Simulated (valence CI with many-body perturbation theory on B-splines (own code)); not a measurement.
Forbidden lines of Rn LXIV

Calculated by configuration interaction combined with many-body perturbation theory (CI+MBPT): five valence electrons over a frozen Dirac-Fock core [Ar], radial functions for each j: 7 s, 7 p, 8 d, 6 f, 4 g, 1 h, with the one-electron correlation potential Σ1 (screened to all orders), the two-electron term Σ2, the three-electron term Σ3, Breit, model QED; selected single and double excitations, second order for the rest (own B-spline code, finite nucleus).

No measured spectrum was set against this ion. As an estimate, large intervals hold to a few tenths of a per cent, small ones and those within an open d or f shell to about a per cent. The list stops below the first excitations out of the core. Only levels of the ground parity were solved; by the run's estimate the other parity begins above the list, which can be wrong where configurations are misplaced.

Lines 1 to 50 of 59 in falling wavelength, among levels below 2469600 cm⁻¹, chosen from the decays that carry over 1 % of a level's rate. Wavelengths and rates use the calculated energies. Electric multipoles are in the length gauge, E1 and E2 with the static RPA response of the core. Weak lines are less certain than strong ones. Lines between different terms over intervals too small for the method are left out, as are lines whose strength nearly cancels. The highest levels of a list are the least certain. Branching is blank where the lifetime is uncertain.

Levels are named by their leading jj configuration (3d3/2^4 stands for four electrons in 3d with j = 3/2), which in mixed levels can hold well under half, so a name can repeat and another be missing. Letters in brackets count levels of one name in rising energy.

```tsv
λ vac (Å)	Upper	Lower	Type	A (s⁻¹)	Branch %
16840	(3d3/2^3 3d5/2^2) J=11/2	(3d3/2^3 3d5/2^2) J=7/2 [a]	E2	3.30e-10	
1605	(3d3/2^3 3d5/2^2) J=9/2	(3d3/2^3 3d5/2^2) J=11/2	M1	1.69e+03	20.9
1465	(3d3/2^3 3d5/2^2) J=9/2	(3d3/2^3 3d5/2^2) J=7/2 [a]	M1	2.47e+03	30.5
1147	(3d3/2^3 3d5/2^2) J=5/2 [b]	(3d3/2^3 3d5/2^2) J=3/2 [a]	M1	3.86e+03	1.2
723.3	(3d3/2^3 3d5/2^2) J=1/2	(3d3/2^3 3d5/2^2) J=3/2 [a]	M1	4.55e+04	77.1
459.9	(3d3/2^3 3d5/2^2) J=5/2 [b]	(3d3/2^3 3d5/2^2) J=5/2 [a]	M1	5.84e+04	17.5
435.2	(3d3/2^3 3d5/2^2) J=3/2 [b]	(3d3/2^3 3d5/2^2) J=5/2 [b]	M1	1.96e+04	1.1
315.5	(3d3/2^3 3d5/2^2) J=3/2 [b]	(3d3/2^3 3d5/2^2) J=3/2 [a]	M1	5.31e+04	2.9
223.6	(3d3/2^3 3d5/2^2) J=3/2 [b]	(3d3/2^3 3d5/2^2) J=5/2 [a]	M1	3.80e+04	2.1
116.2	(3d3/2^2 3d5/2^3) J=1/2	(3d3/2^3 3d5/2^2) J=3/2 [b]	M1	3.74e+06	8.0
114.8	(3d3/2^2 3d5/2^3) J=3/2 [a]	(3d3/2^3 3d5/2^2) J=3/2 [b]	M1	1.36e+06	2.3
114.1	(3d3/2^2 3d5/2^3) J=5/2 [b]	(3d3/2^3 3d5/2^2) J=3/2 [b]	M1	1.71e+06	5.1
102.9	(3d3/2^2 3d5/2^3) J=7/2 [a]	(3d3/2^3 3d5/2^2) J=7/2 [b]	M1	3.82e+05	1.0
102.9	(3d3/2^2 3d5/2^3) J=3/2 [b]	(3d3/2^3 3d5/2^2) J=3/2 [b]	M1	2.03e+05	1.3
101.0	(3d3/2^2 3d5/2^3) J=9/2 [a]	(3d3/2^3 3d5/2^2) J=7/2 [b]	M1	2.75e+06	11.1
98.84	(3d3/2^2 3d5/2^3) J=7/2 [a]	(3d3/2^3 3d5/2^2) J=5/2 [b]	M1	5.73e+06	15.4
98.81	(3d3/2^2 3d5/2^3) J=5/2 [a]	(3d3/2^3 3d5/2^2) J=3/2 [a]	M1	1.65e+06	2.6
96.52	(3d3/2^2 3d5/2^3) J=5/2 [a]	(3d3/2^3 3d5/2^2) J=7/2 [a]	M1	4.36e+06	6.8
96.20	(3d3/2^2 3d5/2^3) J=1/2	(3d3/2^3 3d5/2^2) J=1/2	M1	1.20e+07	25.6
95.46	(3d3/2^3 3d5/2^2) J=5/2 [a]	(3d3/2^4 3d5/2) J=5/2	M1	3.42e+07	100.0
95.29	(3d3/2^2 3d5/2^3) J=3/2 [a]	(3d3/2^3 3d5/2^2) J=1/2	M1	3.23e+06	5.4
95.11	(3d3/2^2 3d5/2^3) J=11/2	(3d3/2^3 3d5/2^2) J=9/2	M1	3.50e+06	14.1
94.81	(3d3/2^2 3d5/2^3) J=7/2 [a]	(3d3/2^3 3d5/2^2) J=9/2	M1	8.42e+06	22.7
93.75	(3d3/2^2 3d5/2^3) J=5/2 [b]	(3d3/2^3 3d5/2^2) J=7/2 [b]	M1	3.11e+06	9.2
93.17	(3d3/2^2 3d5/2^3) J=9/2 [a]	(3d3/2^3 3d5/2^2) J=9/2	M1	3.23e+05	1.3
90.87	(3d3/2^2 3d5/2^3) J=3/2 [a]	(3d3/2^3 3d5/2^2) J=5/2 [b]	M1	1.07e+07	17.9
90.38	(3d3/2^2 3d5/2^3) J=5/2 [b]	(3d3/2^3 3d5/2^2) J=5/2 [b]	M1	1.21e+07	35.6
89.79	(3d3/2^2 3d5/2^3) J=11/2	(3d3/2^3 3d5/2^2) J=11/2	M1	2.14e+07	85.9
89.65	(3d3/2^2 3d5/2^3) J=9/2 [b]	(3d3/2^3 3d5/2^2) J=7/2 [b]	M1	3.54e+06	9.6
89.05	(3d3/2^2 3d5/2^3) J=7/2 [a]	(3d3/2^3 3d5/2^2) J=7/2 [a]	M1	1.33e+07	35.7
88.06	(3d3/2^2 3d5/2^3) J=9/2 [a]	(3d3/2^3 3d5/2^2) J=11/2	M1	8.51e+06	34.2
87.83	(3d3/2^2 3d5/2^3) J=7/2 [b]	(3d3/2^3 3d5/2^2) J=7/2 [b]	M1	3.87e+06	32.2
87.60	(3d3/2^2 3d5/2^3) J=9/2 [a]	(3d3/2^3 3d5/2^2) J=7/2 [a]	M1	1.33e+07	53.3
87.54	(3d3/2^2 3d5/2^3) J=5/2 [a]	(3d3/2^3 3d5/2^2) J=5/2 [a]	M1	5.81e+07	90.3
86.88	(3d3/2^2 3d5/2^3) J=3/2 [b]	(3d3/2^3 3d5/2^2) J=1/2	M1	1.91e+06	12.3
86.67	(3d3/2^3 3d5/2^2) J=7/2 [a]	(3d3/2^4 3d5/2) J=5/2	M1	1.47e+07	99.9
86.39	(3d3/2^2 3d5/2^3) J=13/2	(3d3/2^3 3d5/2^2) J=11/2	M1	4.69e+06	99.9
84.90	(3d3/2^2 3d5/2^3) J=1/2	(3d3/2^3 3d5/2^2) J=3/2 [a]	M1	3.11e+07	66.4
84.90	(3d3/2^3 3d5/2^2) J=3/2 [a]	(3d3/2^4 3d5/2) J=5/2	M1	3.20e+07	100.0
84.87	(3d3/2^2 3d5/2^3) J=7/2 [b]	(3d3/2^3 3d5/2^2) J=5/2 [b]	M1	6.55e+05	5.4
84.20	(3d3/2^2 3d5/2^3) J=3/2 [a]	(3d3/2^3 3d5/2^2) J=3/2 [a]	M1	2.92e+07	49.1
83.78	(3d3/2^2 3d5/2^3) J=5/2 [b]	(3d3/2^3 3d5/2^2) J=3/2 [a]	M1	4.81e+06	14.2
83.46	(3d3/2^2 3d5/2^3) J=9/2 [b]	(3d3/2^3 3d5/2^2) J=9/2	M1	2.12e+07	57.3
83.19	(3d3/2^2 3d5/2^3) J=3/2 [b]	(3d3/2^3 3d5/2^2) J=5/2 [b]	M1	9.37e+06	60.3
82.13	(3d3/2^2 3d5/2^3) J=5/2 [b]	(3d3/2^3 3d5/2^2) J=7/2 [a]	M1	1.19e+07	35.1
81.88	(3d3/2^2 3d5/2^3) J=7/2 [b]	(3d3/2^3 3d5/2^2) J=9/2	M1	6.82e+06	56.8
81.83	(3d3/2^3 3d5/2^2) J=9/2	(3d3/2^4 3d5/2) J=5/2	E2	3.94e+03	48.6
81.36	(3d3/2^2 3d5/2^3) J=7/2 [a]	(3d3/2^3 3d5/2^2) J=5/2 [a]	M1	9.26e+06	25.0
79.33	(3d3/2^2 3d5/2^3) J=9/2 [b]	(3d3/2^3 3d5/2^2) J=11/2	M1	7.25e+06	19.6
79.05	(3d3/2^3 3d5/2^2) J=5/2 [b]	(3d3/2^4 3d5/2) J=5/2	M1	2.53e+05	75.9
```

Cost: the run behind this took 1.8 min of wall time on one thread of Intel Xeon 6975P-C (Granite Rapids). The host was shared with other jobs.
